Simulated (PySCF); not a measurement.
C3H7BFNO, SMILES C(=C\C)/OB(F)N. Heavy atoms are numbered as in [CH3:1]/[CH:2]=[CH:3]/[O:4][B:5]([NH2:6])[F:7]. Hydrogens are named by the atom that carries them.

Geometry: r2SCAN-D4/def2-SVP. The structure was generated by enumeration; whether it is a known compound was not checked. The values are those of a single conformer.

Method: PBE/def2-TZVP run with PySCF.

ESP charges are fitted to the potential on shells at 1.4 to 2.0 van der Waals radii. Atomic charges (e), one atom of each kind:

```
atom        IAO  ESP fit  meta-Löwdin  Mulliken  Löwdin
--------  -----  -------  -----------  --------  ------
C1 (CH3)  -0.43    -0.54        -0.34     -0.34   -0.31
C2 (CH)   -0.19     0.03        -0.16     -0.10   -0.22
C3 (CH)    0.03    -0.16         0.05      0.01   -0.24
O4        -0.36    -0.37        -0.33     -0.26    0.42
B5         0.59     0.90         0.50      0.39   -1.05
N6 (NH2)  -0.61    -1.19        -0.49     -0.47    0.05
F7        -0.33    -0.32        -0.31     -0.25    0.32
H on C1    0.15     0.16         0.12      0.11    0.13
H on C2    0.15     0.12         0.12      0.10    0.14
H on C3    0.14     0.17         0.11      0.10    0.14
H on N6    0.29     0.45         0.25      0.23    0.19
```

Computed Mayer and Wiberg (Löwdin basis) orders of the bonds:
```
bond   Mayer  Wiberg
-----  -----  ------
C1–C2   1.00    1.33
C2–C3   1.85    2.03
C3–O4   0.97    1.48
O4–B5   1.19    1.74
B5–N6   1.34    1.83
B5–F7   1.16    2.01
```
